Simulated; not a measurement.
Correlation energies from several functionals, in hartree. Species: Cr [Ar] 3d5 4s1; Mc [Rn] 5f14 6d10 7s2 7p3. All-electron calculation, non-relativistic Kohn-Sham, exchange-only B88, spin-polarised, spherical densities, point nucleus. Program: a radial shooting solver on a logarithmic mesh with Libxc functionals. Every spin shell is full or empty, so the densities are truly spherical. Functionals are evaluated on that one density, not self-consistently.

| functional | Cr | Mc |
|---|---|---|
| PW92 | -1.9348 | -12.515 |
| Wigner | -1.1070 | -6.1762 |
| Chachiyo | -1.8982 | -12.392 |
| PBE | -0.98104 | -7.6150 |
| LYP | -1.0062 | -6.3885 |
| P86 | -1.1147 | -8.5129 |
| PW91 | -1.0713 | -8.1333 |
| TPSS | -0.98099 | -7.6069 |

Of two timed runs behind this, the shorter took 0.24 s of wall time and the longer 0.54 s, on one thread (processor not recorded).
